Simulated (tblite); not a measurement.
Species: C₅H₉ClSSi.
Numbering: `[Cl:1][Si@H:2]1[S:3][CH2:4][C:5]12[CH2:6][CH2:7][CH2:8]2` (hydrogens: H9 on Si2; H10, H11 on C4; H12, H13 on C6; H14, H15 on C7; H16, H17 on C8)

Computed with GFN2-xTB (tblite), gas phase: L-BFGS steps from a force-field or distance-geometry start until the largest atomic force falls under 0.01 eV/Å.

Step 33: E = -676.5677 eV
```
atom  x, y, z in Å  |  force x, y, z in eV/Å
Cl1    -1.6107    3.0664   -0.3312   -0.014   0.014  -0.026
Si2    -1.7806    1.1859    0.3489   -0.028   0.053   0.052
S3     -2.6887   -0.2836   -0.9434    0.102  -0.020   0.050
C4     -1.0859   -1.1020   -0.5456   -0.036  -0.078  -0.033
C5     -0.2809    0.0479    0.0647    0.023  -0.038   0.003
C6      0.7540   -0.4108    1.1061    0.071  -0.036  -0.001
C7      1.8479   -0.3084    0.0342    0.044  -0.014   0.056
C8      0.8842    0.5010   -0.8404    0.082  -0.043  -0.020
H9     -2.3646    1.1882    1.6830    0.017  -0.015  -0.023
H10    -0.6365   -1.5336   -1.4386   -0.113   0.018  -0.038
H11    -1.2749   -1.9005    0.1723   -0.057   0.037  -0.027
H12     0.8943    0.2982    1.9219   -0.048  -0.040  -0.040
H13     0.5849   -1.4073    1.5130   -0.004   0.054   0.083
H14     2.0902   -1.2762   -0.4038    0.021   0.043   0.038
H15     2.7681    0.1881    0.3330    0.011   0.012  -0.017
H16     0.8076    0.1885   -1.8783    0.008   0.049  -0.094
H17     1.0848    1.5703   -0.8056   -0.077   0.005   0.037
```

Step 34: E = -676.5706 eV
```
atom  x, y, z in Å  |  force x, y, z in eV/Å
Cl1    -1.6133    3.0658   -0.3471   -0.016  -0.002  -0.020
Si2    -1.7811    1.1893    0.3459    0.042   0.035   0.078
S3     -2.6956   -0.2873   -0.9278    0.052  -0.047   0.008
C4     -1.0891   -1.1047   -0.5480   -0.021  -0.024  -0.010
C5     -0.2824    0.0449    0.0628    0.055  -0.021   0.008
C6      0.7525   -0.4143    1.1065    0.084  -0.025  -0.017
C7      1.8503   -0.3071    0.0368    0.015  -0.013   0.054
C8      0.8848    0.5009   -0.8400    0.095  -0.052   0.007
H9     -2.3519    1.1957    1.6852    0.008  -0.005  -0.016
H10    -0.6481   -1.5264   -1.4495   -0.102   0.000  -0.027
H11    -1.2690   -1.9066    0.1685   -0.056   0.028  -0.044
H12     0.8892    0.2933    1.9250   -0.052  -0.047  -0.059
H13     0.5876   -1.4128    1.5129   -0.011   0.085   0.057
H14     2.0954   -1.2760   -0.4001    0.020   0.084   0.046
H15     2.7697    0.1935    0.3385   -0.044  -0.021  -0.034
H16     0.8101    0.1926   -1.8804    0.019   0.052  -0.054
H17     1.0839    1.5714   -0.7991   -0.087  -0.028   0.022
```

Step 35: E = -676.5740 eV
```
atom  x, y, z in Å  |  force x, y, z in eV/Å
Cl1    -1.6157    3.0626   -0.3746   -0.020  -0.023  -0.005
Si2    -1.7794    1.1943    0.3433    0.113  -0.005   0.079
S3     -2.7060   -0.2933   -0.9049   -0.006  -0.052  -0.020
C4     -1.0943   -1.1080   -0.5514    0.014   0.029   0.007
C5     -0.2836    0.0405    0.0601    0.074  -0.007  -0.003
C6      0.7508   -0.4195    1.1065    0.062  -0.005  -0.027
C7      1.8527   -0.3048    0.0419   -0.005  -0.001   0.027
C8      0.8868    0.5010   -0.8384    0.069  -0.049   0.022
H9     -2.3279    1.2056    1.6905   -0.011   0.015   0.001
H10    -0.6671   -1.5169   -1.4653   -0.079  -0.011  -0.013
H11    -1.2604   -1.9160    0.1608   -0.058   0.016  -0.050
H12     0.8796    0.2849    1.9286   -0.043  -0.029  -0.058
H13     0.5910   -1.4196    1.5118   -0.025   0.085   0.034
H14     2.1029   -1.2730   -0.3934    0.025   0.089   0.035
H15     2.7690    0.2008    0.3464   -0.062  -0.035  -0.034
H16     0.8145    0.2001   -1.8826    0.037   0.046  -0.001
H17     1.0801    1.5733   -0.7892   -0.085  -0.064   0.007
```

Question: Estimate the geometry and energy of step 36. (The exact step hangs on the optimiser's Hessian estimate; all steps are aligned on step 35, rigid shifts and turns removed.)

Answer: E = -676.5766 eV, largest force 0.156 eV/Å
```
atom  x, y, z in Å  |  force x, y, z in eV/Å
Cl1    -1.6172    3.0583   -0.4009   -0.022  -0.046   0.016
Si2    -1.7753    1.1983    0.3428    0.140  -0.045   0.053
S3     -2.7145   -0.2986   -0.8855   -0.044  -0.026  -0.018
C4     -1.0985   -1.1101   -0.5545    0.036   0.053   0.013
C5     -0.2836    0.0364    0.0575    0.062  -0.005  -0.022
C6      0.7497   -0.4241    1.1061    0.016   0.013  -0.025
C7      1.8541   -0.3024    0.0469   -0.008   0.012  -0.007
C8      0.8895    0.5006   -0.8367    0.021  -0.032   0.019
H9     -2.3044    1.2133    1.6968   -0.025   0.034   0.013
H10    -0.6856   -1.5098   -1.4785   -0.047  -0.014  -0.008
H11    -1.2539   -1.9242    0.1526   -0.057   0.007  -0.044
H12     0.8695    0.2773    1.9307   -0.025   0.006  -0.036
H13     0.5931   -1.4239    1.5111   -0.035   0.055   0.019
H14     2.1097   -1.2685   -0.3869    0.034   0.054   0.009
H15     2.7667    0.2067    0.3531   -0.035  -0.021  -0.015
H16     0.8195    0.2081   -1.8843    0.053   0.029   0.036
H17     1.0743    1.5745   -0.7802   -0.064  -0.074  -0.002
```

The energy changes by -0.0027 eV. The first-order estimate −F·Δx gives -0.0038 eV and the mean of the old and new forces, exact on a quadratic surface, -0.0027 eV. The step makes an angle of 78° with the force vector and moves no atom by more than 0.027 Å.

The cost below is that of the whole relaxation. Hardware: one thread of an Arm Neoverse N1, no GPU (shared host). Cost: 2.5 s.
